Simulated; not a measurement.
Results of a calculation; reference values are marked as such.
The neodymium ion Nd4+, 56 electrons, occupied as [Xe] 4f2 (the NIST ground configuration).

Code: a radial shooting solver on a logarithmic mesh with Libxc functionals. Model: Dirac Kohn-Sham, OLYP, spin-unpolarised, spherical densities, finite nucleus; open shells fill j = l - 1/2 first; Fermi nuclear charge, rms radius 4.9123 fm.

Energy parts (eV):
part                      energy
total                 -262046.05
kinetic                282584.15
electron-nucleus      -637397.04
Hartree                 98889.96
exchange-correlation    -6123.12

Orbitals (lengths in bohr, moments of r in powers of bohr; <r^-3> diverges for s and p1/2; r(max) is where P^2 peaks):
\begin{tabular}{lrrrrr}
orbital & occ. & eigenvalue (eV) & <r^-3> & r(max) & <r> \\ \hline
1s1/2 & 2 & -43404.35 & - & 0.01510 & 0.02363 \\
2s1/2 & 2 & -7066.285 & - & 0.08566 & 0.1005 \\
2p1/2 & 2 & -6688.620 & - & 0.06509 & 0.08423 \\
2p3/2 & 4 & -6168.802 & 7948 & 0.07053 & 0.09064 \\
3s1/2 & 2 & -1576.435 & - & 0.2440 & 0.2659 \\
3p1/2 & 2 & -1415.155 & - & 0.2309 & 0.2556 \\
3p3/2 & 4 & -1311.310 & 1634 & 0.2425 & 0.2680 \\
3d3/2 & 4 & -1030.608 & 270.5 & 0.1940 & 0.2393 \\
3d5/2 & 6 & -1008.136 & 244.2 & 0.1973 & 0.2432 \\
4s1/2 & 2 & -355.1994 & - & 0.5644 & 0.6044 \\
4p1/2 & 2 & -294.0947 & - & 0.5714 & 0.6198 \\
4p3/2 & 4 & -271.2302 & 361.0 & 0.5962 & 0.6472 \\
4d3/2 & 4 & -170.5639 & 50.47 & 0.6104 & 0.6911 \\
4d5/2 & 6 & -166.4583 & 45.11 & 0.6184 & 0.7006 \\
4f5/2 & 2 & -50.4510 & 6.277 & 0.6330 & 0.8926 \\
4f7/2 & 0 & -49.9293 & 6.111 & 0.6371 & 0.8995 \\
5s1/2 & 2 & -83.1521 & - & 1.284 & 1.396 \\
5p1/2 & 2 & -65.3249 & - & 1.385 & 1.528 \\
5p3/2 & 4 & -61.5328 & 59.83 & 1.446 & 1.596 \\
5d3/2 & 0 & -36.5505 & 5.773 & 1.768 & 2.056 \\
5d5/2 & 0 & -36.0857 & 5.160 & 1.790 & 2.083 \\
6s1/2 & 0 & -31.0045 & - & 2.941 & 3.052 \\
6p1/2 & 0 & -26.0264 & - & 3.243 & 3.361 \\
6p3/2 & 0 & -25.1982 & 13.40 & 3.333 & 3.450 \\
\end{tabular}

The highest occupied level is 4f5/2 at -50.451 eV. The electron density at the nucleus is 4.537e+05 e/bohr^3.

Time and hardware: the run behind this needed 0.14 s (wall time) on one thread (processor not recorded).
